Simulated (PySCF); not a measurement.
Job file and geometry (Å, from PBE0-D3(BJ)/def2-SVP) of an NMR shielding run on SMILES [SiH3]O[SiH2]C[SiH]1NCCN1, C₃H₁₄N₂OSi₃, PySCF 2.14.0, density-fitted response routines, GIAO PBE0/pcSseg-1 NMR shielding, non-relativistic, gas phase; density fitting, a coarse starting grid and PySCF grid level 2 are the driver's defaults:

```
{"job": {"kind": "nmr", "xc": "PBE0", "basis": "pcSseg-1"}, "charge": 0, "multiplicity": 1}
Si     2.218079    -1.397513    -0.601092
O      2.612658     0.213595    -0.580604
Si     2.215148     1.675236     0.092441
C      0.660342     1.522222     1.125606
Si    -0.842574     1.099191     0.096345
N     -2.022265     0.127734     0.918355
C     -2.579297    -0.874359     0.025470
C     -1.430939    -1.289409    -0.904096
N     -0.578286    -0.126595    -1.118808
H      3.487862    -2.159171    -0.389658
H      1.659245    -1.809304    -1.920514
H      1.280608    -1.759339     0.504318
H      1.995684     2.658858    -1.012740
H      3.363011     2.149308     0.923120
H      0.811090     0.733816     1.882625
H      0.497605     2.477240     1.655606
H     -1.322244     2.386440    -0.515226
H     -2.620723     0.441732     1.670507
H     -3.430891    -0.490047    -0.575087
H     -2.948683    -1.749449     0.586736
H     -0.856976    -2.109206    -0.430196
H     -1.824249    -1.679877    -1.855377
H     -0.335574     0.079125    -2.078278
```

Task: Write the output of this run.

Result: 
```
coarse grid: 20024 points
cycle   1  E = -1175.0755482835  dE =  8.704e-01  |g| = 8.999e-01  |ddm| = 4.355e+00
cycle   2  E = -1174.8382903199  dE =  2.373e-01  |g| = 1.416e+00  |ddm| = 1.938e+00
cycle   3  E = -1175.2280703298  dE = -3.898e-01  |g| = 1.453e-01  |ddm| = 1.368e+00
cycle   4  E = -1175.2315774332  dE = -3.507e-03  |g| = 6.218e-02  |ddm| = 1.566e-01
cycle   5  E = -1175.2324241793  dE = -8.467e-04  |g| = 1.211e-02  |ddm| = 6.295e-02
cycle   6  E = -1175.2324512518  dE = -2.707e-05  |g| = 4.131e-03  |ddm| = 1.499e-02
cycle   7  E = -1175.2324548702  dE = -3.618e-06  |g| = 8.633e-04  |ddm| = 3.985e-03
final grid: 177808 points
cycle   8  E = -1175.2897838339  dE = -3.805e-05  |g| = 1.068e-02  |ddm| = 3.543e-02
cycle   9  E = -1175.2897587103  dE =  2.512e-05  |g| = 1.543e-02  |ddm| = 2.136e-02
cycle  10  E = -1175.2898081866  dE = -4.948e-05  |g| = 1.428e-03  |ddm| = 1.276e-02
cycle  11  E = -1175.2898085718  dE = -3.851e-07  |g| = 3.282e-04  |ddm| = 1.275e-03
cycle  12  E = -1175.2898085927  dE = -2.098e-08  |g| = 7.372e-05  |ddm| = 3.517e-04
cycle  13  E = -1175.2898085936  dE = -8.345e-10  |g| = 3.930e-05  |ddm| = 9.675e-05
cycle  14  E = -1175.2898085939  dE = -3.138e-10  |g| = 5.239e-06  |ddm| = 3.565e-05
converged SCF energy = -1175.2898085939

GIAO shielding tensors (ppm)
atom      isotropic    diamagn.    paramagn.     s11        s22        s33       span
  0 Si     392.675     878.664    -485.989    352.218    364.907    460.900    108.683
  1 O      319.256     400.322     -81.066    250.676    342.118    364.973    114.297
  2 Si     373.642     879.186    -505.544    321.686    361.534    437.705    116.019
  3 C      180.229     264.459     -84.231    170.371    183.423    186.891     16.520
  4 Si     359.163     882.457    -523.294    299.867    375.929    401.693    101.826
  5 N      231.185     323.948     -92.764    188.345    235.747    269.462     81.117
  6 C      136.600     243.607    -107.007    117.832    134.634    157.333     39.501
  7 C      139.662     241.556    -101.894    118.013    138.495    162.479     44.466
  8 N      237.981     325.443     -87.462    198.360    241.827    273.755     75.395
  9 H       26.313      27.791      -1.478     22.551     24.445     31.943      9.392
 10 H       26.475      30.462      -3.987     22.805     26.266     30.354      7.549
 11 H       26.382      32.500      -6.117     23.620     26.992     28.534      4.914
 12 H       26.155      28.940      -2.786     23.382     24.184     30.898      7.516
 13 H       26.050      27.221      -1.171     21.920     24.307     31.922     10.002
 14 H       30.743      35.286      -4.542     27.592     28.667     35.971      8.379
 15 H       31.687      31.009       0.679     27.023     28.756     39.283     12.261
 16 H       25.841      30.429      -4.588     21.959     23.672     31.891      9.932
 17 H       30.888      32.013      -1.125     22.167     27.841     42.656     20.489
 18 H       28.072      27.796       0.276     22.512     26.039     35.666     13.154
 19 H       28.173      28.180      -0.007     23.787     25.789     34.942     11.155
 20 H       28.084      31.400      -3.316     22.414     27.876     33.961     11.546
 21 H       28.442      28.791      -0.349     23.838     26.282     35.206     11.369
 22 H       30.891      35.233      -4.342     23.281     27.459     41.932     18.651
```

Task: Turn these shieldings into chemical shifts. δ = σ(ref) − σ, references computed at the same level: ²⁹Si (351.99 ppm), ¹³C (184.41 ppm), ¹H (31.27 ppm) against TMS; ¹⁷O (334.56 ppm) vs H2O; NH3 for ¹⁵N (265.67 ppm).

Result: Averaging equivalent atoms: Si 4: -7.2; Si 2: -21.6; Si 0: -40.7; O 1: 15.3; C 6/7: 46.3; C 3: 4.2; N 5/8: 31.1; H 16: 5.43; H 12/13: 5.16; H 9/10/11: 4.88; H 19/20: 3.14; H 18/21: 3.01; H 17/22: 0.38; H 14/15: 0.05 ppm. Experimental scales use liquid or dissolved standards, which lie at an offset from isolated NH3 (liquid NH3: subtract about 20 ppm) and H2O (liquid H2O: subtract about 36 ppm).

Size and cost of the density-fitted run: 244 basis functions, 67 s wall time on 1 thread of an Arm Neoverse V1, shared host.
